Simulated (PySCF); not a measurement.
C5H6O2, SMILES O1[C@@H](C(C)=O)C=C1. Geometry: PBE-D3(BJ)/def2-SVP. The structure was generated by enumeration; whether it is a known compound was not checked. One conformer was computed; it need not be the lowest.

Computed equilibrium geometry at PBE-D3(BJ)/def2-SVP (PySCF confirms it by a frequency run) as Cartesian coordinates in Å (one conformer of several):
```xyz
13

C     -1.4756    -1.1654     0.3097
C     -0.9465     0.2251     0.5650
O     -1.3977     0.9900     1.4011
C      0.2596     0.6762    -0.2619
C      1.6025     0.2347     0.2939
C      1.7275    -0.4936    -0.8414
O      0.5286    -0.1549    -1.4522
H     -0.6495    -1.9049     0.3271
H     -2.2385    -1.4165     1.0683
H     -1.9170    -1.2160    -0.7068
H      0.1535     1.7429    -0.5476
H      2.1646     0.4303     1.2107
H      2.4348    -1.1782    -1.3333
```
